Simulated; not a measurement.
One change: `CB/C=C/[SiH3]` becomes `O[SiH2]/C=C/[SiH3]`.

PBE0-D4/def2-TZVP geometries, multiplicity 1. Each molecule was computed in one conformer, which needn't be the lowest.

```
                                        property  `CB/C=C/[SiH3]`
           LUMO energy (ωB97M-V/def2-TZVPP) / eV            -0.02
             HOMO energy (B3LYP/def2-TZVPP) / eV            -7.96
           HOMO–LUMO gap (B3LYP/def2-TZVPP) / eV             5.76
               LUMO energy (PBE/def2-TZVPP) / eV            -2.97
size of the dipole moment (B3LYP/def2-TZVPP) / D             0.55
         HOMO–LUMO gap (ωB97M-V/def2-TZVPP) / eV            10.36
```

(1) What does the change do to each property? (Estimate.)

Results:

(1) The calculation gave: 
```json
{"property": "LUMO energy (ωB97M-V/def2-TZVPP) / eV", "`O[SiH2]/C=C/[SiH3]`": "1.11", "shift": "1.13"}
{"property": "HOMO energy (B3LYP/def2-TZVPP) / eV", "`O[SiH2]/C=C/[SiH3]`": "-7.79", "shift": "0.17"}
{"property": "HOMO–LUMO gap (B3LYP/def2-TZVPP) / eV", "`O[SiH2]/C=C/[SiH3]`": "6.64", "shift": "0.88"}
{"property": "LUMO energy (PBE/def2-TZVPP) / eV", "`O[SiH2]/C=C/[SiH3]`": "-1.93", "shift": "1.04"}
{"property": "size of the dipole moment (B3LYP/def2-TZVPP) / D", "`O[SiH2]/C=C/[SiH3]`": "1.21", "shift": "0.66"}
{"property": "HOMO–LUMO gap (ωB97M-V/def2-TZVPP) / eV", "`O[SiH2]/C=C/[SiH3]`": "11.31", "shift": "0.95"}
```

With PBE0 the HOMO rises by 0.17 eV and the LUMO rises by 1.06 eV, so the gap widens by about 0.89 eV. PBE moves the HOMO by 0.22 eV and ωB97M-V by 0.18 eV. Dipoles are sizes alone; their direction can turn.

B3LYP here is the variant with VWN-RPA as its local correlation; programs differ in this.

Positive LUMOs are unbound, so they and the gaps depend on the basis.

Wall times of runs on species here (13 to 14 atoms): PBE0-D4/def2-TZVPP single point (2 runs), 3.5 to 6 s each; B97M-V/def2-TZVPP single point, 9.5 s; wB97M-V/def2-TZVPP single point (2 runs), 14 to 20 s each; PBE0-D4/def2-TZVP relaxation (2 runs), 27 to 59 s each; PBE0-D4/def2-TZVP vibrational analysis, 2.9 min. They ran on 4 threads of Arm Neoverse V1 (where recorded). Some hosts were shared, and the program was a development build.
